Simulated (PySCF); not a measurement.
**Shieldings and the share of exact exchange**

Molecule: `C=CC#CBBr`, C4H4BBr.

Structure with atom numbers: `[CH2:1]=[CH:2][C:3]#[C:4][BH:5][Br:6]`. Each H is labelled by its parent atom. Ha(C1) is cis to C3; Hb(C1) is trans to C3.

GIAO shieldings (ppm, equivalent atoms averaged) in PySCF 2.14.0 with density-fitted response routines on the PBE0-D3(BJ)/def2-SVP geometry, basis pcSseg-2, gas phase, non-relativistic:

| functional | exact exchange (%) | σ(C3) | σ(C2) | σ(C4) | σ(B5) |
| --- | --- | --- | --- | --- | --- |
| BLYP | 0 | 38.6 | 47.0 | 62.2 | 30.6 |
| BP86 | 0 | 42.0 | 51.2 | 65.2 | 33.9 |
| PBE | 0 | 41.4 | 50.9 | 64.6 | 32.6 |
| B3LYP | 20 | 42.4 | 50.5 | 70.0 | 34.3 |
| PBE0 | 25 | 46.3 | 55.2 | 74.4 | 37.4 |
| BHandHLYP | 50 | 47.5 | 56.1 | 80.8 | 41.0 |
| HF | 100 | 55.0 | 67.2 | 97.9 | 55.4 |

Problem. Fit each shielding as a line in the percentage of exact exchange.

Solution. σ(C3) = 40.8 + 0.14 x (rms 1.3 ppm); σ(C2) = 49.3 + 0.17 x (rms 1.8 ppm); σ(C4) = 64.2 + 0.34 x (rms 1.1 ppm); σ(B5) = 31.6 + 0.23 x (rms 1.5 ppm). The functionals also differ in their semilocal parts, which the line can't hold; Hartree–Fock has no correlation at all.

Problem. What does the line predict for mPW1PW91 (25 %), and what does the run give?

Solution. σ(C3): 44.3 predicted, 45.9 computed; σ(C2): 53.5 predicted, 54.6 computed; σ(C4): 72.7 predicted, 74.1 computed; σ(B5): 37.4 predicted, 37.7 computed ppm.

Time and hardware: 8 timed runs behind this (inputs of 10 atoms) needed 45 to 79 s of wall time each (median 60 s), on one thread of Arm Neoverse V1. Of these: mPW1PW91/pcSseg-2 NMR shielding, 45 s; PBE0/pcSseg-2 NMR shielding, 46 s; HF/pcSseg-2 NMR shielding, 51 s; B3LYP/pcSseg-2 NMR shielding, 69 s; PBE/pcSseg-2 NMR shielding, 78 s; BLYP/pcSseg-2 NMR shielding, 79 s. This isn't a like-for-like benchmark. The hosts were shared with other jobs, which can slow a run.
